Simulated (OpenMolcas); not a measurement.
**Ni2+: moving the ligands**

Ni2+ with 4 ligands (cyanide (C-bound)) in tetrahedral coordination (Td) at 1.87 Å. A charge of +0.5 e stands 3.2 Å behind each ligand. Ligand basis ANO-RCC-VDZP.
```
Ni    0.0000    0.0000    0.0000
C     1.0796    1.0796    1.0796
N     1.7494    1.7494    1.7494
C     1.0796   -1.0796   -1.0796
N     1.7494   -1.7494   -1.7494
C    -1.0796    1.0796   -1.0796
N    -1.7494    1.7494   -1.7494
C    -1.0796   -1.0796    1.0796
N    -1.7494   -1.7494    1.7494
```

* Program: OpenMolcas 26.06
* Method: CASSCF
* Basis: ANO-RCC-VTZP [6s5p3d2f1g]
* Scalar Hamiltonian: DKH2, point nucleus
* Active space: 8 electrons in 5 orbitals (3d)
* State averaging: 2S+1 = 3 even, 10 roots; 2S+1 = 1 even, 15 roots
* Spin-orbit coupling: state interaction with AMFI integrals over the reference wave functions

Runs around this geometry, states (labels of Td). Energies in cm-1 above the lowest state or level, χT in cm3 K/mol; under a threefold ground state the first gap can be a small split of the lowest multiplet, not the spin-orbit step; 10Dq and B are least-squares fits to the states below 45000 cm-1, weighted by degeneracy, with a free offset, and given where the rms deviation is under 5 % of |10Dq| (or 100 cm-1) and under 700 cm-1; 10Dq is negative for this site.

```tsv
R (Å)	Ground state	First state of that spin	10Dq	B (rms of fit)	First gap with spin-orbit (degeneracies)	χT at 300 K	First state of another spin
1.85	3T1	3T2 5135	-6462	1149 (292)	378.5 (1, 3)	2.055	1E 15449
1.87	3T1	3T2 4891	-6133	1160 (271)	379.7 (1, 3)	2.089	1E 15678
1.91	3T1	3T2 4441	-5534	1180 (253)	380.3 (1, 3)	2.154	1E 16069
```

Taking |10Dq| as R^-n, n = -ln(5534 / 6462) / ln(1.91 / 1.85) = 4.9 between the shortest and longest distance. The point-charge formula for a cubic d site gives n = 5.

An orbital triplet at a regular site is open to Jahn-Teller coupling, which can distort the site and quench the lowest spin-orbit gaps and is left out. Without dynamic correlation the repulsion within the d shell is too large (B by tens of per cent), so at a given field states of lower spin stand too high. Ligand-to-metal charge-transfer states are missing. With cyanide B can be far above the real value. With no ligand orbital active B as a rule stays too high, so bands that hang on it stand too high and its fall with covalency is understated. No π* orbital is active, which lowers the field, and the bond length is a model value, so 10Dq can be off either way by tens of per cent, and charge-transfer states below the high d-d states are missing. No measured value stands beside these numbers; the geometry is a model, was not optimised and need not be the one that this ion takes.

Run times: 3 timed runs behind this (inputs of 9 atoms) needed 56 to 64 s of wall time each, on one thread of Arm Neoverse V1 or Arm Neoverse V2. Launch command: `OMP_NUM_THREADS=1 MOLCAS_MEM=2457 MOLCAS_PROJECT=a pymolcas a.inp > a.log`. The hosts were shared with other jobs, which can slow a run.
